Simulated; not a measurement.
`C=CN[CH2][GaH2]` + `NBO` → `OB[NH][GaH2]` + `C=CNC`  (ligand exchange at a Ga–C bond)

Isolated molecules relaxed with PBE0-D4/def2-TZVP; ΔE leaves out vibrations. CCSD(T)/CBS adds triple-zeta CCSD(T) − MP2 to the extrapolated MP2 energy (def2 sets, frozen cores). This one scheme is used for every species. For Ga outer-core shells are correlated without core-valence functions, which leaves a few kJ/mol of doubt a bond. Scalar relativity is left out up to krypton. Each species was taken in one conformer, which may not be the lowest. Close contacts that the SMILES don't draw, and that count in the energies: Ga···O 2.21 Å in `OB[NH][GaH2]`.

`C=CN[CH2][GaH2]`:

Z-matrix (Å, degrees):
```
C
Ga 1 2.267
C 1 1.391 2 94.3
H 1 1.088 2 83.2 3 -117.7
H 1 1.082 2 124.6 3 127.4
C 2 2.069 1 77.9 3 42.8
H 2 1.579 1 108.2 3 159.3
H 2 1.582 1 109.5 3 -67.3
N 3 1.318 1 121.0 2 -40.0
H 3 1.087 1 122.3 2 133.7
H 6 1.090 2 117.3 1 -158.1
H 6 1.096 2 110.3 1 77.4
H 9 1.006 3 119.5 1 177.7
```

`NBO`:

Cartesian coordinates in Å:
```
N -0.746 -0.740 -0.193
B 0.172 0.198 0.287
O 0.967 0.861 -0.612
H -0.848 -0.948 -1.172
H -1.357 -1.259 0.410
H 0.251 0.408 1.468
H 1.561 1.480 -0.189
```

`OB[NH][GaH2]`:

```xyz
9

O     0.278   -1.133    0.390
B     0.774    0.114    0.857
N     0.174    1.106    0.117
Ga   -0.928    0.049   -1.041
H     0.578   -1.951    0.782
H     1.573    0.162    1.746
H     0.332    2.090    0.225
H    -0.358   -0.283   -2.461
H    -2.422   -0.154   -0.615
```

`C=CNC`:

Cartesian coordinates in Å:
```
C 1.062 1.231 -1.157
C 0.466 0.139 -0.673
N 0.145 -0.114 0.640
C -0.977 -0.968 0.939
H 1.310 2.079 -0.527
H 1.338 1.282 -2.200
H 0.228 -0.687 -1.339
H 0.234 0.686 1.249
H -1.952 -0.520 0.700
H -0.886 -1.896 0.369
H -0.968 -1.231 1.998
```

```tsv
species	CCSD/def2-TZVPP energy (Eh)
`C=CN[CH2][GaH2]`	-2096.96198
`NBO`	-157.07144
`OB[NH][GaH2]`	-2081.12714
`C=CNC`	-172.91602
```

(1) Work out ΔE.

Largest T1 diagnostic among the species: 0.015.

Results:

(1) ΔE = (-2081.12714) + (-172.91602) − (-2096.96198) − (-157.07144) = -0.00974 Eh = -6.1 kcal/mol. CCSD(T)/CBS gives -4.0 kcal/mol.

In def2-TZVPP, CCSD(T) changes the Hartree–Fock value by +8.2 kcal/mol (the triples alone add +1.5 kcal/mol) and MP2 changes it by +9.5 kcal/mol. The D4 term adds +1.7 kcal/mol with B3LYP and +0.9 kcal/mol with PBE0; it sums over pairs of atoms, weighted by their polarisabilities, and B3LYP, whose exchange is more repulsive, gets the larger term. From PBE to PBE0 (25 % exact exchange), in def2-TZVPP and without D4, ΔE moves by −1.3 kcal/mol.

B3LYP here is the variant with VWN-RPA as its local correlation; programs differ in this.

Wall-clock times of runs on species here (7 to 13 atoms): PBE0-D4/def2-TZVPP single point (4 runs), 1.8 to 4 s each on 2 threads, plus one NVIDIA H100 GPU for one of the runs; PBE0-D4/def2-TZVP relaxation (4 runs), 15 to 38 s each on 2 threads, plus one NVIDIA H100 GPU for one of the runs; CCSD(T)/def2-TZVPP single point (4 runs), 5.5 s to 2.2 min each on 2 threads, plus one NVIDIA H100 GPU for one of the runs; PBE0-D4/def2-TZVP vibrational analysis (3 runs), 62 s to 2.4 min each on 2 threads. They ran on AMD EPYC 7R13 or Arm Neoverse V2 (where recorded). Some hosts and some GPUs were shared, and the program was a development build.
